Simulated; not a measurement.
```yaml
crystal:
  periodic: [false, false, false]
  atoms:
    - {symbol: Si, position_ang: [-0.706628, -0.145142, 0.904787]}
    - {symbol: Si, position_ang: [-0.561958, -2.149186, -0.528678]}
    - {symbol: Sn, position_ang: [-2.078583, -0.034830, -1.491889]}
    - {symbol: Sn, position_ang: [-0.817202, 2.414149, -0.135002]}
    - {symbol: Sn, position_ang: [1.056653, 0.155441, -1.390773]}
    - {symbol: Sn, position_ang: [1.502055, 1.402092, 1.513985]}
    - {symbol: Sn, position_ang: [1.605664, -1.642523, 1.127560]}
basis:
  gaussian: {orbitals: def2-TZVPD}
total_charge: -1
magnetization: {spin_polarized: true, initial_magnetization: 1}
hamiltonian: {xc: pbe0, dispersion: d4}
scf: {omitted_lower_state_checks: [starts]}
output: {orbitals: {seedname: orbitals}}
```

```sh
$ dft run in.yaml --threads 4 --pin off --events-out ev --progress --plain --max-ram 4787MiB
```

Does this run fit into the memory that it is given?

No. It has 366 basis functions, and the program plans for 7 GiB where 5 GiB are given.

Run time: the PBE0-D4/def2-TZVPD single point behind this (7 atoms in its input) lasted 9 s of wall time on 4 threads of Arm Neoverse V2. The host was shared with other jobs. The program was a development build.
